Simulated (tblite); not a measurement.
Compound: C₂H₉B₂F₃Si₂.
Bonds: F1–C2, C2–F3, C2–F4, C2–Si5, Si5–B6, B6–B7, B7–C8, C8–Si9. Hydrogens: H10, H11 on Si5; H12 on B6; H13 on B7; H14, H15 on C8; H16, H17, H18 on Si9.

Computed with GFN2-xTB (tblite), gas phase: L-BFGS steps from a force-field or distance-geometry start until the largest atomic force falls under 0.01 eV/Å.

At the end of the run (lengths in Å): C2–Si5 1.961, C8–Si9 1.916, C2–F3 1.354, B6–B7 1.616, Si5–B6 1.960, F1–C2 1.347, C8–H15 1.090, B7–C8–Si9 108.9°, C2–Si5–B6 104.7°, Si5–B6–B7 123.2°, F1–C2–Si5 113.9°, F1–C2–Si5–B6 -179°, C2–Si5–B6–B7 103°, Si5–B6–B7–C8 87°, H13–B7–C8–Si9 85°, H10–Si5–C2–F1 55°.

Question: These geometries were met on the way; a selection of coordinates is given. Order them by energy above the end point, lowest first.
A. C2–Si5 1.844, C8–Si9 1.850, C2–F3 1.404, B6–B7 1.665, Si5–B6 1.954, F1–C2 1.384, C8–H15 1.118, B7–C8–Si9 113.3°, C2–Si5–B6 112.9°, Si5–B6–B7 115.0°, F1–C2–Si5 108.8°, F1–C2–Si5–B6 123°, C2–Si5–B6–B7 101°, Si5–B6–B7–C8 146°, H13–B7–C8–Si9 150°, H10–Si5–C2–F1 1°
B. C2–Si5 1.981, C8–Si9 1.907, C2–F3 1.350, B6–B7 1.619, Si5–B6 1.966, F1–C2 1.349, C8–H15 1.090, B7–C8–Si9 113.7°, C2–Si5–B6 105.6°, Si5–B6–B7 122.1°, F1–C2–Si5 112.2°, F1–C2–Si5–B6 129°, C2–Si5–B6–B7 104°, Si5–B6–B7–C8 96°, H13–B7–C8–Si9 129°, H10–Si5–C2–F1 5°
C. C2–Si5 1.965, C8–Si9 1.904, C2–F3 1.331, B6–B7 1.605, Si5–B6 1.919, F1–C2 1.343, C8–H15 1.076, B7–C8–Si9 114.0°, C2–Si5–B6 110.7°, Si5–B6–B7 117.8°, F1–C2–Si5 109.3°, F1–C2–Si5–B6 122°, C2–Si5–B6–B7 102°, Si5–B6–B7–C8 139°, H13–B7–C8–Si9 146°, H10–Si5–C2–F1 -3°
D. C2–Si5 1.989, C8–Si9 1.886, C2–F3 1.360, B6–B7 1.604, Si5–B6 1.951, F1–C2 1.353, C8–H15 1.090, B7–C8–Si9 117.7°, C2–Si5–B6 106.5°, Si5–B6–B7 120.1°, F1–C2–Si5 113.1°, F1–C2–Si5–B6 123°, C2–Si5–B6–B7 104°, Si5–B6–B7–C8 126°, H13–B7–C8–Si9 138°, H10–Si5–C2–F1 -5°
E. C2–Si5 1.972, C8–Si9 1.904, C2–F3 1.348, B6–B7 1.614, Si5–B6 1.963, F1–C2 1.348, C8–H15 1.090, B7–C8–Si9 119.3°, C2–Si5–B6 101.7°, Si5–B6–B7 123.5°, F1–C2–Si5 113.7°, F1–C2–Si5–B6 123°, C2–Si5–B6–B7 107°, Si5–B6–B7–C8 111°, H13–B7–C8–Si9 140°, H10–Si5–C2–F1 -3°

Answer: B (0.122 eV), E (0.202 eV), D (0.327 eV), C (0.548 eV), A (1.116 eV).

| step | E above end (eV) | rms distance from the end, all atoms (Å) | largest force (eV/Å) | rms shift of all bonds from the end (Å) |
| --- | --- | --- | --- | --- |
| 68 | 0.122 | 0.675 | 0.154 | 0.007 |
| 34 | 0.202 | 0.985 | 0.117 | 0.005 |
| 6 | 0.327 | 1.041 | 0.459 | 0.011 |
| 2 | 0.548 | 1.041 | 1.304 | 0.015 |
| 0 | 1.116 | 1.043 | 3.383 | 0.040 |

Rows stand in the order of the answer.

The GFN2-xTB geometry optimisation behind this (18 atoms in its input) took 2.7 s on one thread of Arm Neoverse N1, with a peak memory of 0.18 GiB. The host was shared, so the time is rough.
